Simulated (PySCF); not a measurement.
Relativistic effects on the NMR shieldings of trans-PdBr2(CNMe)2 (C[N+]#[C-]->[Pd]([Br])([Br])<-[C-]#[N+]C, C₄H₆Br₂N₂Pd)

Bonds: Pd1-Br2 2.448 Å, Pd1-C3 1.951 Å, Pd1-Br9 2.448 Å, Pd1-C10 1.951 Å, C3-N4 1.161 Å, N4-C5 1.405 Å, C10-N11 1.161 Å, N11-C12 1.405 Å. C5 carries H6, H7, H8; C12 carries H13, H14, H15.

[PySCF 2.14 with density-fitted X2C routines: GIAO shieldings; PBE0/pcSseg-1 (x2c-TZVPall-2c with s functions decontracted on Br, x2c-TZVPall-2c with s functions decontracted on Pd), no solvent, Gaussian nuclear model, PBE0-D3(BJ)/def2-SVP geometry]

Equivalent atoms are averaged.

Isotropic shieldings, spin-free X2C:
| atoms | σ (ppm) |
| --- | --- |
| Pd1 | 186 |
| Br2/Br9 | 2880 |
| N4/N11 | 77.5 |
| C3/C10 | 23.3 |
| C5/C12 | 156.7 |
| H6/H7/H8/H13/H14/H15 | 27.91 |

Question: Give the shieldings of the two-component calculation and the changes.

Answer: 
```tsv
atoms	place against the nearest atom past Zn	spin change	σ, full (ppm)
Pd1	itself	+789	974
Br2/Br9	itself	+299	3179
N4/N11	2 bonds away	+1.3	78.8
C3/C10	bonded	+17.5	40.9
C5/C12	3 bonds away	+0.7	157.4
H6/H7/H8/H13/H14/H15	4 bonds away	-0.03	27.88
```

Spin change: spin–orbit X2C less spin-free X2C; at a heavy nucleus it also holds the spin-dependent field terms, which shield all compounds of the element alike (a few ppm at F already). Among H and C the largest spin change is at C3/C10 (bonded): shielded by 17.5 ppm, so its chemical shift falls against a spin-free estimate.

Question: How much does spin–orbit coupling lower the total energy, and what happens to the HOMO–LUMO gap?

Answer: With screened-nuclear spin–orbit coupling the energy falls by 17.1 eV, nearly all of it in the cores of the heavy atoms; the gap goes from 4.48 to 4.40 eV.

Timing: of two timed runs behind this (inputs of 15 atoms), the shorter needed 5.8 min of wall time and the longer 23 min, on one thread of Arm Neoverse V1. The hosts were shared with other jobs, which can slow a run.
